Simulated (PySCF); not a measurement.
# Finite-field polarisability of Ca⁺ (calcium, charge +1)

[Ar] 4s1, 2S determinant. Calculation: PySCF 2.14, in aug-cc-pwCVTZ-X2C; the spin-free X2C one-electron Hamiltonian (Gaussian nucleus). Frozen: [Ne]. Energy changes in a uniform field (μhartree):

```json
{"axis": "x", "F (au)": "0.0014", "HF": "-94.385", "MP2": "-70.922", "CCSD": "-76.772", "CCSD(T)": "-75.148"}
{"axis": "x", "F (au)": "0.0028", "HF": "-377.536", "MP2": "-283.942", "CCSD": "-307.187", "CCSD(T)": "-300.710"}
```

(1) Derive α along x at CCSD(T) from the two fields.

(2) And the mean polarisability at each level?

Answers

(1) With ΔE = −αF²/2 − γF⁴/24, α = −(16 ΔE(F) − ΔE(2F))/(6F²) = 76.67 bohr³.

(2) HF 96.31, MP2 72.35, CCSD 78.33, CCSD(T) 76.67 bohr³.
